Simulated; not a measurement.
Effect of the nuclear size on neutral darmstadtium, [Rn] 5f14 6d9 7s1. All-electron calculation, Dirac Kohn-Sham, exchange-only LDA, spin-unpolarised, spherical densities, finite nucleus; open shells are shared between the two j in proportion to 2j + 1; Fermi nuclear charge, rms radius 6.05 fm. Program: a radial shooting solver on a logarithmic mesh with Libxc functionals. The rms radius is varied about that value; shifts are against it.

| rms radius (fm) | total energy shift (eV) | density at nucleus (e/bohr^3) | 1s1/2 shift (meV) | 2s1/2 shift (meV) | 6s1/2 shift (meV) | 6p1/2 shift (meV) | 7s1/2 shift (meV) | 6d5/2 shift (meV) | 7p1/2 (empty) shift (meV) |
|---|---|---|---|---|---|---|---|---|---|
| 5.0294 | -696 | 3.419e+07 | -250000 | -52100 | -251 | -33.4 | -25.3 | 4.57 | -0.778 |
| 5.7375 | -216 | 3.043e+07 | -77700 | -16100 | -77.7 | -10.4 | -7.85 | 1.42 | -0.243 |
| 6.0522 | 0 | 2.903e+07 | 0.000 | 0.000 | 0.000 | 0.000 | 0.000 | 0.000 | 0.000 |
| 6.3911 | 234 | 2.767e+07 | 84300 | 17500 | 84.2 | 11.3 | 8.49 | -1.54 | 0.265 |
| 6.9842 | 647 | 2.557e+07 | 233000 | 48300 | 233 | 31.4 | 23.4 | -4.25 | 0.735 |

Slopes of the eigenvalues against <r^2> in GHz/fm^2, as finite differences over the two radii next to the reference (eigenvalue slopes, not the field-shift constants of lines): 1s1/2 4940000, 2s1/2 1030000, 6s1/2 4940, 6p1/2 662, 7s1/2 498, 6d5/2 -90.1, 7p1/2 (empty) 15.5.

Timing: 5 timed runs behind this took 0.29 s of wall time each, on one thread (processor not recorded).
